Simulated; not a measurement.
Results of a calculation; reference values are marked as such.
Question: Ra85+, configuration [He] 2s1. Level of theory: scalar-relativistic Kohn-Sham, BLYP, spin-polarised, spherical densities, finite nucleus; open shells are filled with parallel spins first (spin-orbit coupling, left out, can overturn this in heavy ions); Fermi nuclear charge, rms radius 5.7211 fm (a radial shooting solver on a logarithmic mesh with Libxc functionals). Some entries of the table are withheld. Estimate them.

orbital  occ.  eigenvalue (hartree)  r(max) (bohr)
1s up       1                   (1)       0.008767
1s down     1                   (2)       0.008769
2s up       1             -1080.456        0.05034

Answer: 
(1) 1s up eigenvalue (hartree): -4268.283
(2) 1s down eigenvalue (hartree): -4267.065

Cost: the run behind this took 0.06 s of wall time on one thread (processor not recorded).
